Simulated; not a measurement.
Problem. Successive ionisation energies (eV) of one element, from differences of total energies of ions in their ground configurations, starting at charge 44: 2186.8, 2264.0, 2342.1, 2421.1, 2500.9, 2581.6, 3007.2, 3082.3, 3157.8, 3233.6, 3309.6, 3405.9, 3484.3, 3563.0, 3642.0, 3721.2, 4183.0, 4260.5, 4337.2, 4436.0, 4515.2, 4593.3. All-electron calculation, scalar-relativistic Kohn-Sham, BLYP, spin-polarised, spherical densities, finite nucleus; open shells are filled with parallel spins first (spin-orbit coupling, left out, can overturn this in heavy ions); Fermi nuclear charge, rms radius 5.8153 fm. Program: a radial shooting solver on a logarithmic mesh with Libxc functionals. Which element is it?

Solution. Curium (Z = 96). The first species listed is Cm44+ in [Kr] 4d10 4f6, the last Cm65+ in [Ar] 3d10 4s2 4p1.

Time and hardware: 23 timed runs behind this needed 0.18 to 0.24 s of wall time each (median 0.21 s), on one thread (processor not recorded).
